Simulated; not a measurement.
A set of 12 reactions (hydrogenolysis), with CCSD(T)/CBS values in kJ/mol:

| reaction | ΔE |
| --- | --- |
| `C=C([SeH])CN` + H₂ → `C=C(C)[SeH]` + NH₃ | -92.7 |
| `S[SiH]1CCO1` + H₂ → `C1C[SiH2]O1` + H₂S | 55.3 |
| `CO[Si](N)(F)Cl` + H₂ → `N[SiH](F)Cl` + CH₃OH | 99.1 |
| `C/C(F)=C\O` + H₂ → `O/C=C\F` + CH₄ | -62.4 |
| `C[Si@@H](O)[Si@H](O)Cl` + H₂ → `C[SiH2][SiH](O)Cl` + H₂O | 61.0 |
| `CC[SiH](F)I` + H₂ → `CC[SiH2]I` + H–F | 118.7 |
| `N/C=C/CBr` + H₂ → `C/C=C/N` + HBr | -62.7 |
| `C[CH](Cl)[GeH2][F]` + H₂ → `C[CH](Cl)[GeH3]` + H–F | 40.3 |
| `N[SiH2]C(O)F` + H₂ → `N[SiH2]CO` + H–F | -72.5 |
| `O=C([SeH])O[SiH3]` + H₂ → `O=C[SeH]` + `O[SiH3]` | -11.8 |
| `FB1O[SiH2]1` + H₂ → `B1O[SiH2]1` + H–F | 106.8 |
| `B[SiH](Cl)Br` + H₂ → `B[SiH2]Cl` + HBr | 77.3 |

Isolated molecules relaxed with PBE0-D4/def2-TZVP; ΔE leaves out vibrations. CBS: MP2 limit from def2 TZ/QZ plus the TZ coupled-cluster correction, frozen cores. This one scheme is used for every species. Double bonds are as drawn, so ΔE can hold a change between cis and trans. DFT in def2-TZVPP. B3LYP here is the variant with VWN-RPA as its local correlation; programs differ in this. Elements past krypton have def2 core potentials. For Br, Ge, I, Se outer-core shells are correlated without core-valence functions, which leaves a few kJ/mol of doubt a bond. Scalar relativity is left out up to krypton. One conformer a species, not always the lowest. Close contacts that the SMILES don't draw, and that count in the energies: Br···B 2.50 Å in `B[SiH](Cl)Br`.

**Question.** Give the mean, mean absolute and largest difference (level minus CCSD(T)/CBS, kJ/mol) for: PBE-D4, PBE0-D4, ωB97M-V, B2PLYP, PBE, r2SCAN, B3LYP, MP2/def2-TZVPP, CCSD/def2-TZVPP, HF/def2-QZVPP, MP2/def2-QZVPP, SCS-MP2/def2-QZVPP, HF/CBS(def2), CCSD/CBS(def2). (Estimate.)

**Answer.** Computed: 
```json
{"level": "PBE-D4", "mean": "5.8", "mean absolute": "8.0", "largest": "17.5"}
{"level": "PBE0-D4", "mean": "1.3", "mean absolute": "4.2", "largest": "7.4"}
{"level": "ωB97M-V", "mean": "3.6", "mean absolute": "4.1", "largest": "12.6"}
{"level": "B2PLYP", "mean": "0.0", "mean absolute": "4.8", "largest": "8.2"}
{"level": "PBE", "mean": "1.2", "mean absolute": "6.2", "largest": "-16.6"}
{"level": "r2SCAN", "mean": "7.5", "mean absolute": "7.5", "largest": "18.1"}
{"level": "B3LYP", "mean": "-3.1", "mean absolute": "7.8", "largest": "-14.0"}
{"level": "MP2/def2-TZVPP", "mean": "4.4", "mean absolute": "4.7", "largest": "8.0"}
{"level": "CCSD/def2-TZVPP", "mean": "-4.8", "mean absolute": "5.1", "largest": "-17.4"}
{"level": "HF/def2-QZVPP", "mean": "-12.9", "mean absolute": "15.2", "largest": "-52.8"}
{"level": "MP2/def2-QZVPP", "mean": "4.7", "mean absolute": "5.4", "largest": "11.7"}
{"level": "SCS-MP2/def2-QZVPP", "mean": "0.9", "mean absolute": "2.5", "largest": "7.2"}
{"level": "HF/CBS(def2)", "mean": "-12.9", "mean absolute": "15.2", "largest": "-52.9"}
{"level": "CCSD/CBS(def2)", "mean": "-4.2", "mean absolute": "4.2", "largest": "-10.3"}
```

The largest T1 diagnostic in the set is 0.017, for `B1O[SiH2]1` (customary mark 0.02).

CCSD(T)/CBS is a level of theory with its own doubt, and the functionals carry their triple-zeta basis error, so these figures describe this set and don't rank the functionals.

Wall times of runs on species here (2 to 13 atoms): PBE-D4/def2-TZVPP single point (33 runs), 0.1 to 6 s each on 2 to 4 threads, plus one NVIDIA H100 GPU for one of the runs; CCSD(T)/def2-QZVPP single point (8 runs), 0.15 to 87 s each on 2 threads; B97M-V/def2-TZVPP single point (22 runs), 0.15 to 14 s each on 2 to 4 threads; PBE0-D4/def2-TZVP relaxation (33 runs), 0.15 to 96 s each on 2 to 4 threads, plus one NVIDIA H100 GPU for 3 of the runs; MP2/def2-QZVPP single point (25 runs), 2.8 to 46 s each on 2 to 4 threads, plus one NVIDIA H100 GPU for 3 of the runs; PBE0-D4/def2-TZVP vibrational analysis (22 runs), 0.15 s to 3.2 min each on 2 to 4 threads. They ran on various AMD EPYC, Arm Neoverse and Intel Xeon processors (where recorded). Some hosts and some GPUs were shared, and the program was a development build.
